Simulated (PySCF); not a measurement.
Two species compared at the same levels of theory.

First species: C6H9N3S.
SMILES: `C=Cn1nc(C)c(SC)n1`

Second species: C₅H₁₃ClOSi₂.
Structure used (GFN2-xTB), in Å, numbered top down from 1:
```
atom  x, y, z in Å
C1    -3.1981   -0.3315    0.5061
C2    -1.8127   -0.7742    0.0603
O3    -0.9293    0.2959    0.2891
C4     0.4050    0.1493    0.0085
C5     1.0982    1.2955   -0.0101
Si6    0.1805    2.9093    0.2651
Si7    1.1602   -1.5688   -0.2259
C8     3.0270   -1.4030   -0.5762
Cl9    3.2620   -0.6058   -2.1542
H10   -3.9184   -1.1246    0.3283
H11   -3.1845   -0.0886    1.5648
H12   -3.4949    0.5556   -0.0466
H13   -1.8221   -1.0349   -1.0073
H14   -1.4942   -1.6618    0.6246
H15    2.1597    1.2656   -0.1858
H16   -0.4255    2.9226    1.5986
H17   -0.8585    3.0745   -0.7536
H18    1.1538    4.0024    0.1576
H19    1.0421   -2.3792    0.9979
H20    0.5713   -2.2931   -1.3581
H21    3.5612   -0.8105    0.1615
H22    3.5067   -2.3751   -0.6463
```

Levels: PBE0/pcSseg-1 for dipole moment, HOMO energy, LUMO energy and HOMO–LUMO gap; GFN2-xTB for rotational constant A and rotational constant C. Geometries: GFN2-xTB. All species are isolated and taken at one optimised geometry, non-relativistic unless stated. Electronic properties by PySCF.

The conformers computed, where there is a choice (atom-mapped SMILES and torsion angles):
- `[CH2:1]=[CH:2][n:3]1[n:4][c:5]([CH3:6])[c:7]([S:8][CH3:9])[n:10]1`: C1–C2–N3–N4 180°, C5–C7–S8–C9 180°
- `[CH3:1][CH2:2][O:3]/[C:4](=[CH:5]\[SiH3:6])[SiH2:7][CH2:8][Cl:9]`: C1–C2–O3–C4 178°, C2–O3–C4–C5 166°, O3–C4–Si7–C8 -179°, C4–Si7–C8–Cl9 -67°

```tsv
property	column X	column Y
dipole moment	0.83 D	3.04 D
HOMO energy	-6.15 eV	-6.79 eV
LUMO energy	-0.95 eV	-0.58 eV
HOMO–LUMO gap	5.20 eV	6.21 eV
rotational constant A	1.659 GHz	1.163 GHz
rotational constant C	0.598 GHz	0.408 GHz
```

Which column belongs to which species?

Column X is the first species and column Y the second. The first has 19 atoms and 82 electrons, the second 22 and 96.

How does each property change from the first species to the second?

dipole moment +2.21 D; HOMO energy -0.64 eV; LUMO energy +0.37 eV; HOMO–LUMO gap +1.01 eV; rotational constant A -0.496 GHz; rotational constant C -0.190 GHz.

On the first: A dipole of 0.83 D is allowed in Cs, and pure rotational transitions are dipole-allowed. The dipole equals about 2.8 × 10⁻³⁰ C·m (1 D = 3.33564 × 10⁻³⁰ C·m).

On the second: A dipole of 3.04 D is allowed in C1, and pure rotational transitions are dipole-allowed. In atomic units the dipole is 1.19 e·bohr (1 au = 2.5417 D).

Of two timed runs behind this (PBE0/pcSseg-1 NMR shielding; inputs of 19 to 22 atoms), the shorter took 42 s of wall time and the longer 1.9 min, on one thread of Arm Neoverse N1 or Arm Neoverse V1. The hosts were shared with other jobs, which can slow a run.
